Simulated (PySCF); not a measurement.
**Isomerisation enthalpies of C3H7Br**

**Experimental background.**

From CRC Handbook of Chemistry and Physics, for the gas at 298.15 K: enthalpy of formation of `CC(C)Br` (i-propyl bromide) -99.4 kJ/mol; enthalpy of formation of `CCCBr` (n-propyl bromide) -87 kJ/mol.

The results are set against them at the end.

Differences of these values give the isomerisation enthalpies. Geometries: PBE0-D3(BJ)/def2-TZVP; runs in PySCF, gas phase, with a dispersion term only where the level names one. Total electronic energies (Eh):

```csv
SMILES,PBE0-D3(BJ)/def2-TZVP,B97-2/pcSseg-2,KT3/pcSseg-2,PBE0/pcSseg-2,CAM-B3LYP/aug-cc-pVTZ,PBE0/aug-cc-pVTZ
CC(C)Br,-2692.30188,-2693.42705,-2703.88400,-2692.34155,-2692.84118,-2692.34091
CCCBr,-2692.29860,-2693.42412,-2703.88083,-2692.33841,-2692.83798,-2692.33778
```

Geometry of `CC(C)Br` (Å):
```
atom  x, y, z in Å
C1    -1.266   -0.265   -0.017
C2     0.012    0.528   -0.148
C3     1.235   -0.216    0.330
Br4    0.263    1.043   -2.031
H5    -1.205   -1.196   -0.583
H6    -2.127    0.300   -0.373
H7    -1.429   -0.514    1.037
H8    -0.078    1.488    0.361
H9     1.113   -0.469    1.388
H10    2.137    0.385    0.221
H11    1.368   -1.144   -0.230
```

Geometry of `CCCBr` (Å):
```
atom  x, y, z in Å
C1    -1.0168    0.5481    0.3093
C2    -0.1951   -0.6084   -0.2270
C3     1.0014   -0.1904   -1.0472
Br4    2.3360    0.7620    0.0126
H5    -0.4273    1.1636    0.9912
H6    -1.3672    1.1914   -0.5026
H7    -1.8923    0.1859    0.8510
H8     0.1383   -1.2514    0.5927
H9    -0.8168   -1.2354   -0.8785
H10    1.5296   -1.0447   -1.4654
H11    0.7298    0.4939   -1.8502
```

Zero-point and thermal terms are left out, so the computed numbers are electronic energies.

## Comparison

Relative to `CC(C)Br`, the lowest by measurement, in kJ/mol (measured: enthalpies at 298.15 K; computed: electronic energies):

```csv
SMILES,measured,PBE0-D3(BJ)/def2-TZVP,B97-2/pcSseg-2,KT3/pcSseg-2,PBE0/pcSseg-2,CAM-B3LYP/aug-cc-pVTZ,PBE0/aug-cc-pVTZ
CC(C)Br,0.0,0.0,0.0,0.0,0.0,0.0,0.0
CCCBr,12.4,8.6,7.7,8.3,8.2,8.4,8.2
```

Measured values: -99.4 kJ/mol (298.15 K; CRC Handbook of Chemistry and Physics) for the first row; the others come from the same table. Unsigned miss: PBE0-D3(BJ)/def2-TZVP 3.8, CAM-B3LYP/aug-cc-pVTZ 4.0, KT3/pcSseg-2 4.1, PBE0/aug-cc-pVTZ 4.2, PBE0/pcSseg-2 4.2, B97-2/pcSseg-2 4.7 kJ/mol. One conformer stands for `CCCBr`, not necessarily the lowest, while the measurement averages over conformers. Where a level misses, the cause wasn't examined.

Wall times with 11 atoms in the input: B97-2/pcSseg-2 NMR shielding (2 runs), 28 to 39 s each; PBE0/pcSseg-2 NMR shielding (2 runs), 31 to 46 s each; KT3/pcSseg-2 NMR shielding (2 runs), 40 to 59 s each; TDDFT PBE0/aug-cc-pVTZ (2 runs), 63 to 77 s each; TDDFT CAM-B3LYP/aug-cc-pVTZ (2 runs), 68 to 79 s each; PBE0-D3(BJ)/def2-TZVP geometry optimisation (2 runs), 1.8 to 2 min each. They ran on one thread of Arm Neoverse V1 or Intel Xeon Platinum 8259CL. Each time covers all that its run computed. The hosts were shared with other jobs, which can slow a run.
